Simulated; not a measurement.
Consider the formal exchange of groups at the Se–Si bond: `C[Si]1([SeH])CO1` + `C[O][GeH2][Cl]` → `C[O][GeH]([Cl])[SeH]` + `C[SiH]1CO1`.

Computed with an electronic-structure code on PBE0-D4/def2-TZVP structures; ΔE is electronic, products minus reactants. CBS: MP2 limit from def2 TZ/QZ plus the TZ coupled-cluster correction, frozen cores. Functionals use def2-TZVPP. For Ge, Se outer-core shells are correlated without core-valence functions, which leaves a few kJ/mol of doubt a bond. Scalar relativity is left out up to krypton. One conformer a species, not always the lowest.

```csv
level,ΔE (kJ/mol)
ωB97X-V,-2.1
B2PLYP,-3.4
MP2/def2-TZVPP,-1.9
CCSD/CBS(def2),0.2
```

Question: What does CCSD(T)/CBS give? (Estimate.)

Answer: The calculation gave: -0.5 kJ/mol. The listed levels differ from it by -1.6, -2.9, -1.4, 0.7 kJ/mol.

Largest T1 diagnostic among the species: 0.013.

CCSD(T)/CBS has its own doubt, a few kJ/mol and more with outer-core shells, so smaller differences from it don't rank the levels.

Wall-clock times of runs on species here: PBE0-D4/def2-TZVP vibrational analysis (2 runs), 90 s to 2.3 min each. They ran on 2 to 4 threads of AMD EPYC 7B13 or Arm Neoverse V2. Shared hosts; development build.
